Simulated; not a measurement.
A set of 12 reactions (redistribution), with CCSD(T)/CBS values in kJ/mol:

| reaction | ΔE |
| --- | --- |
| `C[O][Al]([OH])[O][SiH3]` + `BC(O)O` → `[OH][Al]([OH])[O][SiH3]` + `BC(O)OC` | -23.8 |
| `[CH3][Ge][O][SiH3]` + `[OH][Ge][OH]` → `[CH3][Ge][OH]` + `[OH][Ge][O][SiH3]` | -8.4 |
| `C[Si](F)(Cl)C#N` + `[F][GaH][SeH]` → `N#C[SiH](F)Cl` + `C[Se][GaH][F]` | 67.9 |
| `[OH][Ge]([OH])([OH])[Cl]` + `N[SiH]([SiH3])Br` → `[OH][Ge]([OH])([SiH3])[Cl]` + `N[SiH](O)Br` | -91.3 |
| `COB(C)[SeH]` + `[SeH][SiH]([SeH])[SeH]` → `CBOC` + `[SeH][Si]([SeH])([SeH])[SeH]` | 3.0 |
| `O=C[SiH2][SiH3]` + `CN[SiH2][SiH2]N` → `N[SiH2][SiH2][SiH3]` + `CN[SiH2]C=O` | -20.4 |
| `FB(F)OP` + `CC(Cl)[SiH2]N` → `CC(Cl)B(F)F` + `N[SiH2]OP` | 0.9 |
| `O=C[SiH2][SiH3]` + `N[SiH2]C(O)F` → `N[SiH2]C=O` + `OC(F)[SiH2][SiH3]` | 7.9 |
| `FB(F)OP` + `C[SiH](O)[SiH3]` → `O[SiH]([SiH3])P` + `COB(F)F` | 43.6 |
| `N[SiH2][Al]([NH2])[F]` + `F[SiH2]P` → `N[SiH2][SiH2]F` + `[NH2][Al]([F])[PH2]` | -18.0 |
| `[NH2][Cd][F]` + `OCBF` → `[OH][Cd][F]` + `NCBF` | -25.3 |
| `C[SiH2]C[SiH2]F` + `Cl[SiH2]S[SiH](Cl)Cl` → `C[SiH2]S[SiH](Cl)Cl` + `F[SiH2]C[SiH2]Cl` | -10.8 |

Program: an electronic-structure code. Geometries: PBE0-D4/def2-TZVP. ΔE: electronic, gas phase. CCSD(T)/CBS is the MP2 limit (def2-TZVPP, def2-QZVPP) plus CCSD(T) − MP2 in def2-TZVPP, frozen cores. This one scheme is used for every species. DFT in def2-TZVPP. B3LYP here is the variant with VWN-RPA as its local correlation; programs differ in this. def2 core potentials past Kr. For Br, Cd, Ga, Ge, Se outer-core shells are correlated without core-valence functions, which leaves a few kJ/mol of doubt a bond. Scalar relativity is left out up to krypton. Each species was taken in one conformer, which may not be the lowest. Close contacts that the SMILES don't draw, and that count in the energies: O···B 1.66 Å in `BC(O)O`; O···B 1.65 Å in `BC(O)OC`.

(1) Give the mean, mean absolute and largest difference (level minus CCSD(T)/CBS, kJ/mol) for: PBE-D4, r2SCAN-D4, B3LYP-D4, ωB97M-V, r2SCAN, PBE0, B3LYP, HF/def2-TZVPP, MP2/def2-TZVPP, SCS-MP2/def2-TZVPP, CCSD(T)/def2-TZVPP, MP2/def2-QZVPP, SCS-MP2/def2-QZVPP, MP2/CBS(def2). (Estimate.)

The largest T1 diagnostic in the set is 0.017, for `[OH][Cd][F]` (customary mark 0.02).

CCSD(T)/CBS is a level of theory with its own doubt, and the functionals carry their triple-zeta basis error, so these figures describe this set and don't rank the functionals.

Answers

(1) The program gave:
```json
{"level": "PBE-D4", "mean": "1.3", "mean absolute": "4.6", "largest": "-14.0"}
{"level": "r2SCAN-D4", "mean": "1.2", "mean absolute": "2.5", "largest": "-5.4"}
{"level": "B3LYP-D4", "mean": "0.6", "mean absolute": "2.2", "largest": "-5.9"}
{"level": "ωB97M-V", "mean": "1.1", "mean absolute": "1.9", "largest": "5.4"}
{"level": "r2SCAN", "mean": "1.1", "mean absolute": "2.4", "largest": "-5.1"}
{"level": "PBE0", "mean": "1.3", "mean absolute": "3.1", "largest": "-9.4"}
{"level": "B3LYP", "mean": "0.8", "mean absolute": "1.5", "largest": "4.2"}
{"level": "HF/def2-TZVPP", "mean": "0.5", "mean absolute": "4.1", "largest": "9.8"}
{"level": "MP2/def2-TZVPP", "mean": "0.4", "mean absolute": "1.5", "largest": "3.8"}
{"level": "SCS-MP2/def2-TZVPP", "mean": "0.5", "mean absolute": "1.7", "largest": "5.8"}
{"level": "CCSD(T)/def2-TZVPP", "mean": "1.2", "mean absolute": "1.7", "largest": "7.0"}
{"level": "MP2/def2-QZVPP", "mean": "-0.3", "mean absolute": "1.4", "largest": "4.5"}
{"level": "SCS-MP2/def2-QZVPP", "mean": "-0.2", "mean absolute": "1.5", "largest": "6.4"}
{"level": "MP2/CBS(def2)", "mean": "-0.8", "mean absolute": "1.7", "largest": "-5.5"}
```

Wall-clock times of runs on species here (4 to 15 atoms): PBE-D4/def2-TZVPP single point (46 runs), 1.2 to 12 s each on 2 to 4 threads, plus one NVIDIA H100 GPU for 5 of the runs; B3LYP-D4/def2-TZVPP single point (46 runs), 1.9 to 15 s each on 2 to 4 threads, plus one NVIDIA H100 GPU for 5 of the runs; CCSD(T)/def2-QZVPP single point (4 runs), 6.5 to 27 s each on one NVIDIA H100 GPU, with 2 threads; wB97M-V/def2-TZVPP single point (46 runs), 3.7 to 25 s each on 2 to 4 threads, plus one NVIDIA H100 GPU for 5 of the runs; PBE0-D4/def2-TZVP relaxation (46 runs), 9.5 s to 3.1 min each on 2 to 4 threads, plus one NVIDIA H100 GPU for 9 of the runs; PBE0-D4/def2-TZVP vibrational analysis (30 runs), 22 s to 7.9 min each on 2 to 4 threads, plus one NVIDIA H100 GPU for 3 of the runs. They ran on various AMD EPYC, Arm Neoverse and Intel Xeon processors (where recorded). Some hosts and some GPUs were shared, and the program was a development build.
